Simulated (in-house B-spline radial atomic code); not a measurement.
Settings and results of a run for U V (U4+). Method: scalar-relativistic (X2C) TPSSh, spin-polarised, spherical fractional occupations, Fermi nucleus of rms radius 5.8571 fm. Calculated with a B-spline radial code for spherical atoms.

Command:
```bash
python run_scf.py task.json out
```
Settings (nuclear radius in fm, mass in u):
```
Z                92
configuration    [Rn] 5f2
hamiltonian      x2c
method           tpssh
spin_polarised   True
nucleus          fermi
rms_radius       5.8571
atomic_mass      238.05079
speed_of_light   137.035999084
```

Output (hartree, bohr):
```
 radial grid: 73 intervals, B-splines of order 8, outer radius 40.8511 bohr

 iter        energy (Eh)    residual
    1      -27984.220727    1.58e-01
    2      -27984.228169    2.35e-03
    3      -27984.228271    6.90e-04
    4      -27984.228273    3.40e-04
    5      -27984.228273    2.32e-05
    6      -27984.228273    5.96e-06
    7      -27984.228273    1.37e-06
    8      -27984.228273    6.54e-07

 total energy                    -27984.22827
 kinetic                           34269.0516
 electron-nucleus                 -72120.8238
 Hartree                           10350.7419
 exact exchange                      -47.6306
 exchange-correlation               -435.5674

 orbital      occ     eigenvalue          <r>       <r^2>       <1/r>       r_max
 1s up      1.000     -4248.0043    0.0127123 0.000233596     141.635    0.007051
 1s down    1.000     -4248.0044    0.0127123 0.000233596     141.635    0.007051
 2s up      1.000      -795.7744    0.0562887   0.0038284     33.8933     0.04807
 2s down    1.000      -795.7745    0.0562887  0.00382839     33.8933     0.04807
 2p up      3.000      -666.9921    0.0525477  0.00340252     24.7776     0.04038
 2p down    3.000      -666.9921    0.0525477  0.00340251     24.7776     0.04038
 3s up      1.000      -202.4332     0.147125   0.0249353     11.9559      0.1368
 3s down    1.000      -202.4261     0.147122   0.0249344     11.9562      0.1368
 3p up      3.000      -166.4139      0.15082   0.0265166     9.58141      0.1388
 3p down    3.000      -166.4062     0.150817   0.0265155     9.58169      0.1388
 3d up      5.000      -132.7239     0.138283   0.0223614     8.66156      0.1139
 3d down    5.000      -132.7172     0.138278     0.02236     8.66181      0.1139
 4s up      1.000       -52.8854     0.320121    0.115807     5.01112      0.3051
 4s down    1.000       -52.8807     0.320139    0.115819     5.01058      0.3051
 4p up      3.000       -41.0106     0.343193    0.133909     4.17982      0.3244
 4p down    3.000       -41.0069     0.343208    0.133918     4.17945      0.3244
 4d up      5.000       -28.3307     0.357957    0.147538     3.71026      0.3288
 4d down    5.000       -28.3265     0.357958    0.147531     3.71003      0.3289
 5s up      1.000       -12.9170     0.669387    0.500705     2.17874      0.6356
 5s down    1.000       -12.8944     0.668673    0.499641     2.18198      0.6352
 5p up      3.000        -9.2233     0.749058    0.629435     1.82836      0.7021
 5p down    3.000        -9.1895     0.747935    0.627597     1.83203      0.7014
 4f up      7.000       -15.2342     0.354859    0.147464      3.3506      0.2859
 4f down    7.000       -15.2257     0.354841    0.147429     3.35049      0.2859
 5d up      5.000        -5.1211     0.881525     0.88187     1.50254      0.7961
 5d down    5.000        -5.0711     0.879901    0.878931     1.50647      0.7946
 6s up      1.000        -3.1501       1.4494     2.33799    0.928787       1.345
 6s down    1.000        -3.1028      1.45496     2.35646    0.924257       1.347
 6p up      3.000        -2.1926      1.71791     3.29096    0.754797       1.573
 6p down    3.000        -2.1550      1.72871     3.33282    0.748788       1.579
 5f up      2.000        -1.4555      1.32872     2.09861    0.982881       1.044
```


Caution: exact exchange at fractional occupations of open shells leaves self-interaction of up to several eV.

One-electron X2C: radii and densities carry no picture-change correction, so inner-shell <1/r> comes out high (for 1s by about 2 % at Z = 33, 5 % at 54, 10 % at 75, 30 % at 118) and <r> low.

The run behind this took 0.52 s (wall time) on one thread (processor not recorded).
